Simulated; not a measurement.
`FC(F)=C(F)I` + H₂ → `FC=C(F)F` + HI at 500 K and 1 bar (hydrogenolysis of a C–I bond).

Isolated molecules relaxed with PBE0-D4/def2-TZVP; ΔE leaves out vibrations. CCSD(T)/CBS adds triple-zeta CCSD(T) − MP2 to the extrapolated MP2 energy (def2 sets, frozen cores). This one scheme is used for every species. Elements past krypton have def2 core potentials. For I outer-core shells are correlated without core-valence functions, which leaves a few kJ/mol of doubt a bond.

```
      species  CCSD(T)/CBS energy (Eh)  H − E (kJ/mol)  S (J/(mol·K))
`FC(F)=C(F)I`               -672.84860            88.0          390.2
           H₂                 -1.17544            41.0          145.5
   `FC=C(F)F`               -376.01861           108.1          332.1
           HI               -298.03592            28.6          221.6
```

H − E and S are ideal-gas, rigid-rotor, harmonic terms from PBE0-D4/def2-TZVP. For small species the MP2-based limit differs from directly extrapolated CCSD(T) by up to some mEh (0.8 for H₂); such offsets cancel only in part. 1 Eh = 2625.50 kJ/mol, R = 8.31446 J/(mol·K).

Question: By hand: ΔE, ΔH, ΔS and ΔG.

Answer: ΔE = (-376.01861) + (-298.03592) − (-672.84860) − (-1.17544) = -0.03049 Eh = -80.1 kJ/mol. Δ(H − E) = 108.1 + 28.6 − 88.0 − 41.0 = 7.7, so ΔH = -72.4 kJ/mol. ΔS = 332.1 + 221.6 − 390.2 − 145.5 = 18.0 J/(mol·K). ΔG = -72.4 − 500 × (18.0)/1000 = -81.4 kJ/mol.

Question: By hand: the equilibrium constant, and the temperature at which ΔG would vanish if ΔH and ΔS stayed fixed.

Answer: log₁₀ K = −ΔG/(RT ln 10) = 8.5. ΔH and −TΔS have one sign here, so there is no such temperature.

ΔH outweighs TΔS. A doubt of 5 kJ/mol in ΔE shifts log₁₀ K by 0.5 here. These are equilibria of isolated gas molecules and say nothing of rates. Largest T1 diagnostic: 0.013 (customary marks: 0.02 for closed shells, 0.045 for open ones).

Wall-clock times of runs on species here (2 to 6 atoms): PBE0-D4/def2-TZVP relaxation (4 runs), 0.15 to 14 s each; PBE0-D4/def2-TZVP vibrational analysis (4 runs), 0.15 to 48 s each. They ran on 2 to 4 threads (processor not recorded). The program was a development build.
